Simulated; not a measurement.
Reactions of CH3Cl3SSiZn (`[CH3][Zn][S][Si](Cl)(Cl)Cl`).

Isolated molecules relaxed with PBE0-D4/def2-TZVP; ΔE leaves out vibrations. CBS: MP2 limit from def2 TZ/QZ plus the TZ coupled-cluster correction, frozen cores. This one scheme is used for every species. Open shells (•) are unrestricted, without spin–orbit coupling. Elements past krypton have def2 core potentials. For Te outer-core shells are correlated without core-valence functions, which leaves a few kJ/mol of doubt a bond. Scalar relativity is left out up to krypton. One conformer a species, not always the lowest. Close contacts that the SMILES don't draw, and that count in the energies: Cl···Zn 2.90 Å in `[CH3][Zn][S][Si](Cl)(Cl)Cl`.

(1) Order these by ΔE at CCSD(T)/CBS, lowest first. (An estimate is asked.)
A. `[CH3][Zn][S][Si](Cl)(Cl)Cl` → `[CH3][Zn][S]`• + `Cl[Si](Cl)Cl`•
B. `[CH3][Zn][S][Si](Cl)(Cl)Cl` + H–F → `[CH3][Zn][F]` + `S[Si](Cl)(Cl)Cl`
C. `[CH3][Zn][S][Si](Cl)(Cl)Cl` + CH₃OH → `C[O][Zn][CH3]` + `S[Si](Cl)(Cl)Cl`
D. `[CH3][Zn][S][Si](Cl)(Cl)Cl` + H₂Te → `[CH3][Zn][TeH]` + `S[Si](Cl)(Cl)Cl`

Largest T1 diagnostic: 0.016, for `[CH3][Zn][F]`.

Answers

(1) D (+2.4 kJ/mol), B (+45.2 kJ/mol), C (+92.5 kJ/mol), A (+416.6 kJ/mol).

Wall times of runs on species here: PBE0-D4/def2-TZVP vibrational analysis (10 runs), 1.2 s to 2.1 min each. They ran on 2 to 4 threads of various AMD EPYC, Arm Neoverse and Intel Xeon processors (where recorded), plus one NVIDIA H100 GPU for 2 of the runs. Some shared hosts and GPUs; development build.
